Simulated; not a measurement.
Program: an electronic-structure code.

input.yaml

```yaml
crystal:
  periodic: [false, false, false]
  atoms:
    - { symbol: Si, position_ang: [-0.044257, -0.052044, -0.116009] }
    - { symbol: Cl, position_ang: [-0.105431, -0.091947, 2.050307] }
    - { symbol: O, position_ang: [1.54457, 0.038263, -0.721267] }
    - { symbol: H, position_ang: [1.966992, -0.863457, -0.449669] }
    - { symbol: O, position_ang: [-0.705929, 1.378123, -0.760786] }
    - { symbol: H, position_ang: [-1.707868, 1.320383, -0.519719] }
    - { symbol: O, position_ang: [-0.882873, -1.473931, -0.58667] }
    - { symbol: H, position_ang: [-1.158003, -1.90389, 0.310613] }
basis:
  gaussian: { orbitals: STO-3G }
hamiltonian:
  xc: pbe
  dispersion: d4
md:
  timestep: 0.5
  n_steps: 25
  ensemble: nvt_langevin
  temperature: 700.0
  initial_velocities: maxwell_boltzmann
  seed: 788475
  friction: 0.01
  masses: [{ species: Si, mass: 0.0 }]
```

Run as:

```bash
$ dft run input.yaml --threads 1 --pin off --max-ram 2048MiB --backend cpu --events-out ev --progress --plain --runs-dir out
```

Problem. What happens when this is run?

Solution. The input was rejected before any iteration.

```
Error: invalid value for `md.masses[].mass`: must be finite and > 0; got 0 u
```

Timing: the PBE-D4/STO-3G dynamics run behind this (8 atoms in its input) lasted 0.02 s of wall time on one thread of Arm Neoverse V2. The host was shared, and the program was a development build.
